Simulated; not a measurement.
Pb6+, configuration [Kr] 4d10 4f14 5s1 5p6 5d9 (not the ground configuration).

All-electron calculation, scalar-relativistic Kohn-Sham, BLYP, spin-polarised, spherical densities, finite nucleus; open shells are filled with parallel spins first (spin-orbit coupling, left out, can overturn this in heavy ions); Fermi nuclear charge, rms radius 5.5012 fm. Program: a radial shooting solver on a logarithmic mesh with Libxc functionals.

Energy parts (Ry):
| part | energy |
|---|---|
| total | -41726.4658 |
| kinetic | 47128.7858 |
| electron-nucleus | -103683.7656 |
| Hartree | 15597.4687 |
| exchange-correlation | -768.9547 |

Orbitals (lengths in bohr, moments of r in powers of bohr; r(max) is where P^2 peaks):
1s up: occ. 1; eigenvalue (Ry) -6480.299; <r> 0.01606; r(max) 0.009847; <r^4> 3.537e-07
1s down: occ. 1; eigenvalue (Ry) -6480.282; <r> 0.01606; r(max) 0.009847; <r^4> 3.537e-07
2s up: occ. 1; eigenvalue (Ry) -1164.342; <r> 0.06761; r(max) 0.05716; <r^4> 0.00005103
2s down: occ. 1; eigenvalue (Ry) -1164.322; <r> 0.06761; r(max) 0.05716; <r^4> 0.00005103
2p up: occ. 3; eigenvalue (Ry) -1000.106; <r> 0.06143; r(max) 0.04760; <r^4> 0.00004233
2p down: occ. 3; eigenvalue (Ry) -1000.088; <r> 0.06143; r(max) 0.04760; <r^4> 0.00004233
3s up: occ. 1; eigenvalue (Ry) -284.2289; <r> 0.1746; r(max) 0.1612; <r^4> 0.001831
3s down: occ. 1; eigenvalue (Ry) -284.2141; <r> 0.1746; r(max) 0.1612; <r^4> 0.001830
3p up: occ. 3; eigenvalue (Ry) -237.1101; <r> 0.1765; r(max) 0.1613; <r^4> 0.002042
3p down: occ. 3; eigenvalue (Ry) -237.0947; <r> 0.1764; r(max) 0.1613; <r^4> 0.002042
3d up: occ. 5; eigenvalue (Ry) -188.9242; <r> 0.1599; r(max) 0.1314; <r^4> 0.001568
3d down: occ. 5; eigenvalue (Ry) -188.9063; <r> 0.1599; r(max) 0.1314; <r^4> 0.001568
4s up: occ. 1; eigenvalue (Ry) -69.13102; <r> 0.3842; r(max) 0.3622; <r^4> 0.03994
4s down: occ. 1; eigenvalue (Ry) -69.10288; <r> 0.3842; r(max) 0.3623; <r^4> 0.03991
4p up: occ. 3; eigenvalue (Ry) -53.67688; <r> 0.4098; r(max) 0.3822; <r^4> 0.05363
4p down: occ. 3; eigenvalue (Ry) -53.64748; <r> 0.4097; r(max) 0.3823; <r^4> 0.05353
4d up: occ. 5; eigenvalue (Ry) -35.75496; <r> 0.4307; r(max) 0.3882; <r^4> 0.07194
4d down: occ. 5; eigenvalue (Ry) -35.71972; <r> 0.4304; r(max) 0.3882; <r^4> 0.07168
4f up: occ. 7; eigenvalue (Ry) -15.96059; <r> 0.4523; r(max) 0.3494; <r^4> 0.1155
4f down: occ. 7; eigenvalue (Ry) -15.91676; <r> 0.4515; r(max) 0.3494; <r^4> 0.1144
5s up: occ. 1; eigenvalue (Ry) -16.60638; <r> 0.8438; r(max) 0.7853; <r^4> 0.9015
5s down: occ. 0; eigenvalue (Ry) -16.46901; <r> 0.8439; r(max) 0.7847; <r^4> 0.9042
5p up: occ. 3; eigenvalue (Ry) -12.21617; <r> 0.9541; r(max) 0.8736; <r^4> 1.520
5p down: occ. 3; eigenvalue (Ry) -12.08162; <r> 0.9557; r(max) 0.8737; <r^4> 1.534
5d up: occ. 5; eigenvalue (Ry) -7.16718; <r> 1.181; r(max) 1.034; <r^4> 3.880
5d down: occ. 4; eigenvalue (Ry) -7.05585; <r> 1.188; r(max) 1.037; <r^4> 3.990

The highest occupied level is 5d down at -96.000 eV. The configuration is held as typed, so some empty levels lie below it. The density falls to 0.001 e/bohr^3 at r = 2.76 bohr.

The run behind this needed 0.52 s (wall time) on one thread (processor not recorded).
